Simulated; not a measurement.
Reaction (formal exchange of groups at a C–N bond): `NBNC=O` + `c1cc[nH]c1` → `O=Cc1ccc[nH]1` + `NBN`

Gas-phase electronic energies from the program, PBE0-D4/def2-TZVP geometries. CBS: MP2 limit from def2 TZ/QZ plus the TZ coupled-cluster correction, frozen cores. Functionals use def2-TZVPP. One conformer a species, not always the lowest.

(1) Is it downhill or uphill in electronic energy at CCSD(T)/CBS, and by how much? (Estimate.)

(2) What do these levels give: LDA (SPW92), revPBE-D4, BLYP-D4, r2SCAN-D4, BHLYP-D4, PBE-QIDH, LC-ωPBE, CCSD/def2-SVP, MP2/def2-TZVPP, SCS-MP2/def2-TZVPP, CCSD/def2-TZVPP, MP2/CBS(def2)? (Estimate.)

Largest T1 diagnostic among the species: 0.015.

## Answers

(1) Computed: Downhill: ΔE = -4.4 kJ/mol.

(2) The calculation gave: LDA (SPW92) -5.9, revPBE-D4 -9.1, BLYP-D4 -10.0, r2SCAN-D4 -7.9, BHLYP-D4 -3.4, PBE-QIDH -3.4, LC-ωPBE 2.0, CCSD/def2-SVP 7.0, MP2/def2-TZVPP -7.9, SCS-MP2/def2-TZVPP -5.3, CCSD/def2-TZVPP -0.4, MP2/CBS(def2) -9.3 kJ/mol.

From BLYP to BHLYP (50 % exact exchange), in def2-TZVPP and without D4, ΔE moves by +5.6 kJ/mol. Leaving LDA and LC-ωPBE aside and taking each functional with its dispersion term where it has one, the values, not all of them listed here, spread over 11.8 kJ/mol, from B97M-V to ωB97X-V. In def2-TZVPP, CCSD(T) changes the Hartree–Fock value by −9.5 kJ/mol (the triples alone add −2.6 kJ/mol) and MP2 changes it by −14.4 kJ/mol.

Wall times of runs on species here (8 to 12 atoms): revPBE-D4/def2-TZVPP single point (4 runs), 1.6 to 4.4 s each on 2 threads, plus one NVIDIA H100 GPU for one of the runs; PBE0-D4/def2-TZVP vibrational analysis (4 runs), 71 s to 4.6 min each on 2 threads, plus one NVIDIA H100 GPU for one of the runs. They ran on AMD EPYC 7R13 or Arm Neoverse N1 (where recorded). Some hosts and some GPUs were shared, so the times are rough. The program was a development build.
